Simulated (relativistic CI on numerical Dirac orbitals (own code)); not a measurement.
**One change at a time: Th IV**

Base calculation: Dirac-Coulomb-Breit CI, separate exchange-only KLI orbitals for each configuration, QED by a radiative potential, valence Slater integrals scaled by 0.85, P86 correlation energy added to each configuration.

CI space (outside the closed core [Xe] 4f14 5d10 6s2): 5f 6p6, 6p6 6d, 6p6 7s, 6p6 7p, 6p6 5g, 6p6 8s, 6p6 7d, 5f 6p5 6d, 6p6 6f, 6p6 8p, 6p6 9s, 6p6 8d, 6p6 7f, 6p6 9p, 6p6 10s, 6p6 10p, 5f 6p5 6f, 5f2 6p5, 5f 6p5 7s, 5f 6p5 7p. Double excitations out of closed p, d and f shells are left out; levels of such configurations are missing from the list, as are those of other unlisted configurations, and high levels can miss mixing partners.

The lowest level and the first level of each name with at least 55 % of one term (blank where a level has no safe partner in the second run):

| Level | Base (cm⁻¹) | Shift (cm⁻¹) |
| --- | --- | --- |
| 5f 6p6 2F°_5/2 | 0.0 | 0.0 |
| 5f 6p6 2F°_7/2 | 3789.6 | +0.4 |
| 6p6 6d 2D_3/2 | 4257.3 | +117.3 |
| 6p6 6d 2D_5/2 | 8684.4 | +117.6 |
| 6p6 7s 2S_1/2 | 22026.8 | +354.1 |
| 6p6 7p 2P°_1/2 | 58971.8 | +1347.6 |
| 6p6 7p 2P°_3/2 | 70409.1 | +1346.2 |
| 6p6 7d 2D_3/2 | 115626.9 | +3337.6 |
| 6p6 8s 2S_1/2 | 115846.0 | +3187.6 |
| 6p6 7d 2D_5/2 | 117255.2 | +3336.0 |
| 6p6 6f 2F°_5/2 | 124723.6 | +2439.7 |
| 6p6 6f 2F°_7/2 | 125142.3 | +2440.2 |
| 6p6 8p 2P°_1/2 | 131375.2 | +2974.0 |
| 6p6 8p 2P°_3/2 | 136172.2 | +2970.8 |
| 5f 6p5 6d 4G_5/2 | 139781.0 | -170.8 |
| 5f 6p5 6d 4G_7/2 | 144263.3 | -169.9 |
| 5f2 6p5 4G°_5/2 | 144663.1 | -308.8 |
| 5f2 6p5 4G°_7/2 | 147331.0 | -308.6 |
| 5f 6p5 6d 4D_1/2 | 148328.1 | -171.4 |
| 5f 6p5 6d 4D_3/2 | 148636.8 | -169.9 |
| 5f 6p5 6d 4G_9/2 | 148879.3 | -169.7 |
| 5f2 6p5 4G°_9/2 | 150259.3 | -308.3 |

Correlation outside the listed configurations is missing or only estimated: errors of thousands of cm⁻¹ between configurations and terms are usual at this charge. Rates and lifetimes follow the computed energies and can be off by large factors. The fine structure of a lone outer electron comes out too small, for d and f at times inverted, and misplaced configurations move strength between like terms. 19 of the 22 excited levels that our extract of the measured tables holds in this range could be paired (the sources list more); they are missed by 3185 cm⁻¹ on average and 5802 at most, and levels without a partner can miss by more.

Problem. One thing was changed in a second run, which moved the levels as shown. Which?
A. configuration mixing switched off
B. Breit term removed
C. QED terms removed
D. one mean potential for all configurations
E. self-excluded LDA correlation estimate
F. valence Slater integrals scaled by 0.75

Solution. E. Self-excluded LDA correlation estimate. A correlation estimate moves all levels of a configuration together before mixing; mixed levels move by a weighted share.

LS names give the leading component of a level, which can be under half, so a name can repeat, a term be missing and a line seem to break the LS rules.

Time and hardware: of two timed runs behind this, the shorter needed 2.9 s of wall time and the longer 3 s, on one thread of Arm Neoverse V1. The hosts were shared with other jobs, which can slow a run.
